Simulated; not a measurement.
One change: `NC[SiH]([SiH3])S` becomes `[SiH3][SiH](S)[AsH2]`.

PBE0-D4/def2-TZVP geometries, multiplicity 1. Each molecule was computed in one conformer, which needn't be the lowest.

Scalar relativity is left out up to krypton.

```json
{"property": "size of the dipole moment (ωB97M-V/def2-TZVPP) / D", "`NC[SiH]([SiH3])S`": "2.09"}
{"property": "HOMO energy (B3LYP/def2-TZVPP) / eV", "`NC[SiH]([SiH3])S`": "-6.71"}
{"property": "LUMO energy (B3LYP/def2-TZVPP) / eV", "`NC[SiH]([SiH3])S`": "-0.31"}
{"property": "HOMO–LUMO gap (ωB97M-V/def2-TZVPP) / eV", "`NC[SiH]([SiH3])S`": "10.82"}
{"property": "HOMO–LUMO gap (PBE0/def2-TZVPP) / eV", "`NC[SiH]([SiH3])S`": "6.79"}
{"property": "HOMO–LUMO gap (B3LYP/def2-TZVPP) / eV", "`NC[SiH]([SiH3])S`": "6.39"}
```

Question: Give the same properties after the change, and the shifts. (Best estimate.)

Answer: the program gave:
```csv
property,`[SiH3][SiH](S)[AsH2]`,shift
size of the dipole moment (ωB97M-V/def2-TZVPP) / D,0.77,-1.32
HOMO energy (B3LYP/def2-TZVPP) / eV,-6.99,-0.28
LUMO energy (B3LYP/def2-TZVPP) / eV,-0.75,-0.44
HOMO–LUMO gap (ωB97M-V/def2-TZVPP) / eV,10.37,-0.45
HOMO–LUMO gap (PBE0/def2-TZVPP) / eV,6.64,-0.15
HOMO–LUMO gap (B3LYP/def2-TZVPP) / eV,6.23,-0.16
```

With PBE0 the HOMO falls by 0.28 eV and the LUMO falls by 0.42 eV, so the gap narrows by about 0.14 eV. PBE moves the HOMO by -0.61 eV and ωB97M-V by 0.00 eV. Dipoles are sizes alone; their direction can turn.

B3LYP here is the variant with VWN-RPA as its local correlation; programs differ in this.

Positive LUMOs are unbound, so they and the gaps depend on the basis.

Wall times of runs on species here (11 to 14 atoms): PBE0-D4/def2-TZVPP single point (2 runs), 3 to 3.8 s each on 2 to 4 threads, plus one NVIDIA H100 GPU for one of the runs; PBE0-D4/def2-TZVP relaxation (2 runs), 30 to 36 s each on 2 to 4 threads, plus one NVIDIA H100 GPU for one of the runs. They ran on AMD EPYC 7R13 or Intel Xeon at 2.6 GHz. The hosts and some GPUs were shared, so the times are rough. The program was a development build.
